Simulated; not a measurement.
Consider the redistribution: `[CH3][AlH][SiH2][SbH2]` + `F[SiH2]CS` → `SC[SiH2][SbH2]` + `[CH3][AlH][SiH2]F`.

Program: an electronic-structure code. Geometries: PBE0-D4/def2-TZVP. ΔE: electronic, gas phase. CCSD(T)/CBS adds triple-zeta CCSD(T) − MP2 to the extrapolated MP2 energy (def2 sets, frozen cores). def2 core potentials past Kr. For Sb outer-core shells are correlated without core-valence functions, which leaves a few kJ/mol of doubt a bond. Each species was taken in one conformer, which may not be the lowest.

| species | CCSD(T)/CBS(def2) energy (Eh) |
| --- | --- |
| `[CH3][AlH][SiH2][SbH2]` | -813.96923 |
| `F[SiH2]CS` | -827.77060 |
| `SC[SiH2][SbH2]` | -969.12659 |
| `[CH3][AlH][SiH2]F` | -672.59664 |

Question: Work out ΔE.

Answer: ΔE = (-969.12659) + (-672.59664) − (-813.96923) − (-827.77060) = 0.01660 Eh = +43.6 kJ/mol.

Largest T1 diagnostic among the species: 0.014.

The D4 term adds +6.9 kJ/mol with B3LYP and +3.5 kJ/mol with PBE0; it sums over pairs of atoms, weighted by their polarisabilities, and B3LYP, whose exchange is more repulsive, gets the larger term. In def2-TZVPP, CCSD(T) changes the Hartree–Fock value by +26.8 kJ/mol (the triples alone add +5.2 kJ/mol) and MP2 changes it by +29.7 kJ/mol.

B3LYP here is the variant with VWN-RPA as its local correlation; programs differ in this.

Wall-clock times of runs on species here (9 to 12 atoms): PBE0-D4/def2-TZVPP single point (4 runs), 3 to 4.4 s each; CCSD(T)/def2-TZVPP single point (4 runs), 71 s to 4.8 min each. They ran on 2 to 4 threads of various AMD EPYC and Arm Neoverse processors. The hosts were shared, so the times are rough. The program was a development build.
